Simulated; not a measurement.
Results of a calculation; reference values are marked as such.
Neutral roentgenium, 111 electrons, occupied as [Rn] 5f14 6d10 7s1 (a chosen configuration; the ground configuration is not known). Code: a radial shooting solver on a logarithmic mesh with Libxc functionals. Model: Dirac Kohn-Sham, LDA (Slater exchange, Perdew-Wang correlation), spin-unpolarised, spherical densities, finite nucleus; Fermi nuclear charge, rms radius 6.05 fm (estimated from 0.836 A^(1/3) + 0.57 fm).

Unscreened Slater integrals over Kohn-Sham orbitals (hartree). Large and small components are both included.

\begin{tabular}{lr}
integral & value \\ \hline
F0(6d5/2,6d5/2) & 0.46886 \\
F2(6d5/2,6d5/2) & 0.24148 \\
F4(6d5/2,6d5/2) & 0.15900 \\
F0(6d5/2,6d3/2) & 0.49079 \\
F2(6d5/2,6d3/2) & 0.25294 \\
G2(6d5/2,6d3/2) & 0.25132 \\
G4(6d5/2,6d3/2) & 0.16618 \\
F0(6d5/2,7s1/2) & 0.39182 \\
G2(6d5/2,7s1/2) & 0.14934 \\
F0(6d5/2,6p3/2) & 0.55274 \\
F2(6d5/2,6p3/2) & 0.26341 \\
G1(6d5/2,6p3/2) & 0.29735 \\
G3(6d5/2,6p3/2) & 0.18555 \\
F0(6d3/2,6d3/2) & 0.51608 \\
F2(6d3/2,6d3/2) & 0.26895 \\
F0(6d3/2,7s1/2) & 0.40305 \\
G2(6d3/2,7s1/2) & 0.13265 \\
F0(6d3/2,6p3/2) & 0.58995 \\
F2(6d3/2,6p3/2) & 0.29513 \\
G1(6d3/2,6p3/2) & 0.35258 \\
G3(6d3/2,6p3/2) & 0.21987 \\
F0(7s1/2,7s1/2) & 0.35121 \\
F0(7s1/2,6p3/2) & 0.43007 \\
G1(7s1/2,6p3/2) & 0.059271 \\
F0(6p3/2,6p3/2) & 0.71085 \\
F2(6p3/2,6p3/2) & 0.38850 \\
\end{tabular}

The run behind this took 0.2 s (wall time) on one thread (processor not recorded).
